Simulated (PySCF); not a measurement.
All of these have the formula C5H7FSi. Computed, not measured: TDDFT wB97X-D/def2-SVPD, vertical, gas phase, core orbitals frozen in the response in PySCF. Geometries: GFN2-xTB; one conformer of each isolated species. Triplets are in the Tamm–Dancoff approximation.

A. `C#C[Si@@H]1CC[C@@H]1F`
B. `CC1=C(F)C=C[SiH2]1`
C. `C#C[Si@@H]1C[C@H]1CF`
D. `C#C[C@]1(F)CC[SiH2]1`

Lowest singlet levels (six at most, fewer where fewer were computed) with oscillator strengths:

1. 5.61 eV (f 0.011); 6.50 eV (f 0.026); 6.68 eV (f 0.042); 7.04 eV (f 0.015); 7.23 eV (f 0.010); 7.35 eV (f 0.093); T1 5.12 eV
2. 5.94 eV (f 0.001); 6.15 eV (f 0.040); 6.25 eV (f 0.004); 6.80 eV (f 0.066); 7.16 eV (f 0.043); 7.31 eV (f 0.077); T1 5.01 eV
3. 4.32 eV (f 0.078); 5.88 eV (f 0.000); 5.99 eV (f 0.002); 6.41 eV (f 0.005); 6.76 eV (f 0.006); 6.84 eV (f 0.059); T1 2.71 eV
4. 5.59 eV (f 0.002); 5.81 eV (f 0.221); 6.21 eV (f 0.002); 6.73 eV (f 0.002); 6.76 eV (f 0.178); 6.95 eV (f 0.005); T1 4.52 eV

Question: Which spectrum belongs to which structure?

Answer: 1 = D, 2 = A, 3 = B, 4 = C.
- A: S1 at 5.94 eV, HOMO-1→LUMO (52%), HOMO-3→LUMO (10%); Löwdin shares by element: HOMO carbon 36% or more, fluorine 16%, silicon 16% (atoms not listed hold the other 33%); LUMO carbon 50% or more, silicon 25% (atoms not listed hold the other 25%); HOMO -9.53 and LUMO 1.14 eV.
- B: S1 at 4.32 eV, HOMO→LUMO (98%); Löwdin shares by element: HOMO carbon 78% or more (atoms not listed hold the other 22%); LUMO carbon 71% or more (atoms not listed hold the other 29%); HOMO -8.33 and LUMO 0.30 eV; point group Cs, 1 of its 6 listed states under f = 0.0005.
- C: S1 at 5.59 eV, HOMO→LUMO+1 (84%), HOMO-2→LUMO+1 (10%); Löwdin shares by element: HOMO carbon 51% or more, silicon 23% (atoms not listed hold the other 26%); LUMO carbon 53% or more, silicon 25% (atoms not listed hold the other 22%); HOMO -8.71 and LUMO 1.15 eV.
- D: S1 at 5.61 eV, HOMO→LUMO (53%), HOMO→LUMO+1 (36%); Löwdin shares by element: HOMO carbon 65% or more, silicon 12% (atoms not listed hold the other 23%); LUMO carbon 31% or more, silicon 29% (atoms not listed hold the other 40%); HOMO -9.20 and LUMO 1.31 eV.
C and D have S1 within 0.02 eV of each other; their strongest listed levels stand at 5.81 eV (f 0.221) and 7.35 eV (f 0.093).

Time and hardware: 4 timed runs behind this (TDDFT wB97X-D/def2-SVPD; inputs of 14 atoms) took 44 to 70 s of wall time each, on one thread of Arm Neoverse N1 or Arm Neoverse V1 (where recorded). Some hosts were shared with other jobs, which can slow a run.
